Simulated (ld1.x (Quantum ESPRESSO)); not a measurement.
An all-electron radial function and its pseudo partner (U (Z = 92))

Columns: radius, all-electron u(r) and pseudo u(r) of the 6p shell (level -29.10 eV) of uranium in the configuration [Xe] 4f14 5d10 5f3 6s2 6p6 6d1 7s1 7p0; BLYP, scalar-relativistic, TM semilocal scheme, ld1.x (Quantum ESPRESSO) 7.5.

```
r (bohr)  all-electron  pseudo
   0.202        0.1671  0.0285
   0.405       -0.0570  0.1111
   0.607       -0.4682  0.2372
   0.810       -0.1801  0.3921
   1.012        0.2923  0.5533
   1.215        0.6495  0.6974
   1.418        0.8337  0.7991
   1.620        0.8811  0.8411
   1.822        0.8429  0.8214
   2.025        0.7591  0.7524
   2.228        0.6573  0.6564
   2.430        0.5546  0.5546
   2.632        0.4591  0.4591
   2.835        0.3744  0.3744
   3.037        0.3023  0.3023
   3.240        0.2417  0.2417
   3.442        0.1921  0.1921
   3.645        0.1517  0.1517
   3.847        0.1193  0.1193
   4.050        0.0934  0.0934
   4.252        0.0729  0.0729
   4.455        0.0567  0.0567
   4.658        0.0439  0.0439
   4.860        0.0340  0.0340
   5.062        0.0263  0.0263
   5.265        0.0202  0.0202
```

Task: How many radial nodes do the two functions have?

Result: The all-electron 6p function has n − l − 1 = 4 (the table is too coarse to show those close to the nucleus); the pseudo-wave has 0, since the states of the same l below it are removed with the core.

Task: At about which radius was the pseudo-wave matched?

Result: 2.60 bohr, where the columns begin to agree (steps of 0.20 bohr).

Task: Where does each function peak?

Result: Outermost all-electron maximum near 1.62 bohr, pseudo maximum near 1.62 bohr (to the table’s step).

Task: Is the pseudo-wave norm-conserving?

Result: Yes: the TM semilocal scheme keeps the norm inside the radius equal to the all-electron one, which fixes the energy derivative of the logarithmic derivative at the level.

Run time: the calculation behind this needed 2 s of wall time on one thread (processor not recorded).
